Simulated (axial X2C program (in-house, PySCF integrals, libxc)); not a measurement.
# Spectroscopic constants of LrSi

Calculated with an axial X2C code built on PySCF integrals. Spin-free means the one-electron spin-free X2C Hamiltonian; two-component (2c) means X2C with spin–orbit coupling and atomic mean-field two-electron Coulomb and Gaunt terms, so the difference of the two also holds small scalar two-electron terms. Basis: Lr dyall-cv3z [15s16p12d8f4g], Si dyall-v3z [8s7p2d1f] (cores contracted in-house); Gaussian nuclei, density fitting, unrestricted open shells. Masses: Lr 262.110 u, Si 27.977 u.

State, spin-free: M_S = 3/2, Λ = 0 (beyond evenly filled blocks: σα, π+α, π-α); electrons by block: σα: 22, σβ: 21, π+α: 12, π+β: 11, π-α: 12, π-β: 11, δ+α: 5, δ+β: 5, δ-α: 5, δ-β: 5, φ+α: 2, φ+β: 2, φ-α: 2, φ-β: 2. Fragments: Lr + Si.

State, 2c: Ω = 3/2 (⟨Sz⟩ = 1.43, ⟨Lz⟩ = 0.07 at HF); electrons by block: 1/2: 33, -1/2: 33, 3/2: 17, -3/2: 16, 5/2: 7, -5/2: 7, 7/2: 2, -7/2: 2. Fragments: Lr + Si.

```tsv
Hamiltonian	level	Re (Å)	ωe (cm⁻¹)	ωexe (cm⁻¹)	De (eV)	k (mdyn/Å)	μ (D)
spin-free	PBE0	2.764	244.4	0.784	2.92	0.889	-3.96
spin-free	HF	2.901	217.1	0.667	n/a	0.702	-4.22
spin-free	MP2	2.786	244.5	0.735	2.95	0.891	n/a
spin-free	CCSD	2.821	236.6	0.733	2.91	0.834	n/a
spin-free	CCSD(T)	2.805	240.7	0.745	n/a	0.863	n/a
spin-free	PBE50	2.768	246.0	0.743	2.91	0.901	-3.97
spin-free	PW91	2.758	242.5	0.857	2.97	0.876	-3.89
spin-free	BLYP	2.796	229.8	0.879	2.60	0.787	-3.95
2c	HF	2.885	220.2	0.705	n/a	0.722	-3.80
2c	CCSD	2.788	239.5	0.764	n/a	0.854	n/a
2c	CCSD(T)	2.771	242.4	0.768	n/a	0.875	n/a
```

Correlated methods: 29 electrons correlated (number of frozen shells: Lr 5 s, 4 p, 3 d, 1 f; Si 2 s, 1 p), 317 virtual spin orbitals or spinors in MP2, 140 natural virtuals in coupled cluster.

Dipoles are positive if Si is the positive end.

One determinant describes the state; a PBE0 search over occupations chose it and may have missed a lower one. Dissociation energies refer to the lowest single-determinant-based atoms at the same level and basis. De is not given where an atomic determinant may have missed its ground term or J level, or where the truncated virtual space spoils (T). Coupled cluster ran in a truncated set of natural virtual spinors; the MP2 energy of the rest was added. (T) has no such correction and the atoms are truncated less, which lowers De at CCSD(T) by a hundredth of an eV or more. PBE0 can misorder states that lie within some tenths of an eV, so this need not be the ground state of the molecule. The nearest other spin-free determinant of the search, M_S = 1/2, Λ = 0, lies 0.30 eV up at the distance of the search. With several unpaired electrons one determinant need not be a pure state. This is the top spin component of a Σ state; components of lower Ω are not single determinants and can lie lower. The determinant is spin-polarised beyond a pure state at some levels (its spin-free form has ⟨S²⟩ too high), which makes Re and μ there less reliable. The stretched end of a curve changes character and is left out.

No reliable constants came from BLYP (2c), MP2 (2c), PBE0 (2c), PBE50 (2c), PW91 (2c): no minimum in range, unconverged points, a curve that is not smooth, a change of character along it, or the two Hamiltonians disagreeing along it.

Rough cost a point (2c) on 2 thread(s) of a shared host, integrals apart: HF 3 s, CCSD(T) 140 s.

The whole task took 52 min on 2 threads of Arm Neoverse V1, with other jobs on the host.
